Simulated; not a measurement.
Start from `C[Si](C)(F)S` and change one atom or group to get `C[Si](F)([SiH3])S`.

PBE0-D4/def2-TZVP geometries, multiplicity 1. Each molecule was computed in one conformer, which needn't be the lowest.

```csv
property,`C[Si](C)(F)S`
HOMO energy (PBE0/def2-TZVPP) / eV,-7.38
size of the dipole moment (B3LYP/def2-TZVPP) / D,2.68
HOMO energy (B3LYP/def2-TZVPP) / eV,-7.13
size of the dipole moment (ωB97M-V/def2-TZVPP) / D,2.67
HOMO–LUMO gap (PBE/def2-TZVPP) / eV,5.53
HOMO–LUMO gap (ωB97M-V/def2-TZVPP) / eV,11.52
```

What does the change do to each property? (An estimate is asked.)

The calculation gave: 
| property | `C[Si](F)([SiH3])S` | shift |
| --- | --- | --- |
| HOMO energy (PBE0/def2-TZVPP) / eV | -7.63 | -0.25 |
| size of the dipole moment (B3LYP/def2-TZVPP) / D | 1.28 | -1.40 |
| HOMO energy (B3LYP/def2-TZVPP) / eV | -7.39 | -0.26 |
| size of the dipole moment (ωB97M-V/def2-TZVPP) / D | 1.28 | -1.39 |
| HOMO–LUMO gap (PBE/def2-TZVPP) / eV | 5.46 | -0.07 |
| HOMO–LUMO gap (ωB97M-V/def2-TZVPP) / eV | 11.38 | -0.14 |

With PBE0 the HOMO falls by 0.25 eV and the LUMO falls by 0.43 eV, so the gap narrows by about 0.18 eV. PBE moves the HOMO by -0.30 eV and ωB97M-V by -0.16 eV. Dipoles are sizes alone; their direction can turn.

B3LYP here is the variant with VWN-RPA as its local correlation; programs differ in this.

Positive LUMOs are unbound, so they and the gaps depend on the basis.

Wall-clock times of runs on species here (12 atoms): PBE0-D4/def2-TZVPP single point (2 runs), 3.8 s each; B97M-V/def2-TZVPP single point, 11 s; wB97M-V/def2-TZVPP single point (2 runs), 14 s each; PBE0-D4/def2-TZVP relaxation (2 runs), 29 to 48 s each; PBE0-D4/def2-TZVP vibrational analysis, 3 min. They ran on 4 threads of Arm Neoverse V1 or Arm Neoverse V2. The hosts were shared, so the times are rough. The program was a development build.
